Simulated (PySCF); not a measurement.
The isolated species CrCp(SiH3)(CO)3 (`[O+]#[C-]->[Cr+]1234([SiH3])(<-[C-]#[O+])(<-[C-]#[O+])<-[cH]5[cH]->1[cH]->2[cH-]->3[cH]->45`) is ionised with Mg Kα (hν = 1253.6 eV). Calculated photoelectron kinetic energies of its computed core levels, recoil neglected:

| line | kinetic energy (eV) |
| --- | --- |
| 1 | 1147.47 |
| 2 | 1146.85 |
| 3 | 962.54 |
| 4 | 714.90 |
| 5 | 714.69 |
| 6 | 672.51 |
| 7 | 663.90 |

Method: PySCF, delta-SCF UKS SCAN, pcX-2 on the ionised atom (unc-x2c-TZVPall on a metal), pcseg-1 elsewhere, spin-free X2C.

Question: Convert to binding energies and name the level and atom behind each line. Bonds: Cr1–C2, Cr1–C3, Cr1–C4, Cr1–C5, Cr1–C6, Cr1–Si12, Cr1–C16, Cr1–C18, Cr1–C20, C2–C3, C2–C6, C3–C4, C4–C5, C5–C6, C16–O17, C18–O19, C20–O21. Hydrogens: H7 on C2; H8 on C3; H9 on C4; H10 on C5; H11 on C6; H13, H14, H15 on Si12.

Answer: Against the vacuum level, binding energy = hν − kinetic energy.

```json
{"line": "1", "binding energy (eV)": "106.13", "level": "Si 2p3/2", "atoms": "Si12", "environment": "silicon bonded to Cr and 3 H"}
{"line": "2", "binding energy (eV)": "106.75", "level": "Si 2p1/2", "atoms": "Si12", "environment": "silicon bonded to Cr and 3 H"}
{"line": "3", "binding energy (eV)": "291.06", "level": "C 1s", "atoms": "C2/C3", "environment": "carbon bonded to 2 C, Cr and H"}
{"line": "4", "binding energy (eV)": "538.70", "level": "O 1s", "atoms": "O17/O21", "environment": "oxygen bonded to C"}
{"line": "5", "binding energy (eV)": "538.91", "level": "O 1s", "atoms": "O19", "environment": "oxygen bonded to C"}
{"line": "6", "binding energy (eV)": "581.09", "level": "Cr 2p3/2", "atoms": "Cr1", "environment": "chromium bonded to 8 C and Si"}
{"line": "7", "binding energy (eV)": "589.70", "level": "Cr 2p1/2", "atoms": "Cr1", "environment": "chromium bonded to 8 C and Si"}
```

Out of reach at this photon energy: Si 1s (1846.0 eV).

Question: Where does line 3 move with hν = 1000.0 eV?

Answer: To 1000.0 − 291.06 = 708.94 eV; every photoline shifts by the change in photon energy, -253.6 eV.

The 2 O 1s values lie within 0.21 eV of each other; Gaussian lines of 0.5 eV full width would blend them into one maximum.

Question: What is the longest wavelength that can ionise C 1s of C2/C3 vertically?

Answer: λ = hc/E = 12398.42 eV Å / 291.06 eV = 42.597 Å.

Other core shells, valence and Auger electrons aren't listed. Topologically equivalent atoms share the value of their first member; where this conformer doesn't relate them by symmetry, their own values could differ. The list is incomplete; no value stands for C 1s of C4, C5, C6, C16, C18, C20 (hole states with ⟨S²⟩ of 1 or more are left out). Spin–orbit and ligand-field terms were added within each 2p shell after the spin-free SCF. 2p1/2 minus 2p3/2 (ligand field included): Cr 8.61 eV, Si 0.62 eV. Satellites of the metal's 2p lines aren't described. Isolated species at its PBE0-D3(BJ)/def2-SVP geometry, gas phase. Metal 2p energies of this one-determinant scheme are less reliable than its 1s energies.

The PySCF run behind this (21 atoms in its input) took 2.9 min on 2 threads of Intel Xeon Platinum 8124M, with a peak memory of 1.7 GiB. The host was shared with other jobs, which can slow a run.
